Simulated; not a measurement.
Reactions of C₄H₉ClFGa (`C[C](C)(C)[Ga]([F])[Cl]`).

Gas-phase electronic energies from the program, PBE0-D4/def2-TZVP geometries. CCSD(T)/CBS is the MP2 limit (def2-TZVPP, def2-QZVPP) plus CCSD(T) − MP2 in def2-TZVPP, frozen cores. This one scheme is used for every species, atoms too. DFT in def2-TZVPP. Open shells (•) are unrestricted, without spin–orbit coupling. Spin–orbit coupling would lower the free atoms: a little for C, Cl, F; clearly for Ga. def2 core potentials past Kr. For Br, Ga, Nb outer-core shells are correlated without core-valence functions, so the limit isn't a true one: a few kJ/mol of doubt a bond, and 10 to 20 or more in all where bonds break to atoms. Scalar relativity is left out up to krypton. Each species was taken in one conformer, which may not be the lowest.

| reaction | CCSD(T)/CBS(def2) (kJ/mol) |
| --- | --- |
| `C[C](C)(C)[Ga]([F])[Cl]` → `C[C](C)C`• + `[F][Ga][Cl]`• | 312 |
| `C[C](C)(C)[Ga]([F])[Cl]` + `[CH3][Nb](=[NH])([F])[Cl]` → `CC(C)(C)[N]=[Nb]([CH3])([F])[Cl]` + `[F][GaH][Cl]` | 4 |
| `C[C](C)(C)[Ga]([F])[Cl]` + H₂ → `[F][GaH][Cl]` + `CC(C)C` | -27 |
| `C[C](C)(C)[Ga]([F])[Cl]` + HCl → `[F][Ga]([Cl])[Cl]` + `CC(C)C` | ? |
| `C[C](C)(C)[Ga]([F])[Cl]` + `CC(C)(C)O` → `CC(C)(C)[O][Ga]([F])[Cl]` + `CC(C)C` | ? |
| `C[C](C)(C)[Ga]([F])[Cl]` + `CC(C)N` → `CC(C)NC(C)(C)C` + `[F][GaH][Cl]` | 56 |
| `C[C](C)(C)[Ga]([F])[Cl]` + H₂S → `[F][Ga]([SH])[Cl]` + `CC(C)C` | -92 |
| `C[C](C)(C)[Ga]([F])[Cl]` → 4 C• + Cl• + F• + Ga• + 9 H• | 6107 |
| `C[C](C)(C)[Ga]([F])[Cl]` + HBr → `[F][Ga]([Cl])[Br]` + `CC(C)C` | -120 |
| `C[C](C)(C)[Ga]([F])[Cl]` → `[F][GaH][Cl]` + `C=C(C)C` | ? |

Question: Fill in the missing values. (Best estimate.)

Answer: the program gave: `C[C](C)(C)[Ga]([F])[Cl]` + HCl → `[F][Ga]([Cl])[Cl]` + `CC(C)C`: -106.4 kJ/mol; `C[C](C)(C)[Ga]([F])[Cl]` + `CC(C)(C)O` → `CC(C)(C)[O][Ga]([F])[Cl]` + `CC(C)C`: -60.1 kJ/mol; `C[C](C)(C)[Ga]([F])[Cl]` → `[F][GaH][Cl]` + `C=C(C)C`: +120.5 kJ/mol.

Largest T1 diagnostic: 0.020, for `[CH3][Nb](=[NH])([F])[Cl]`.

Wall-clock times of runs on species here (2 to 25 atoms): PBE0-D4/def2-TZVPP single point (19 runs), 0.05 to 9.5 s each on 2 to 6 threads, plus one NVIDIA H100 GPU for 4 of the runs; PBE0-D4/def2-TZVP vibrational analysis (15 runs), 0.15 s to 3.8 min each on 2 to 4 threads, plus one NVIDIA H100 GPU for one of the runs. They ran on various AMD EPYC, Arm Neoverse and Intel Xeon processors (where recorded). Some hosts and some GPUs were shared with other jobs. The program was a development build.
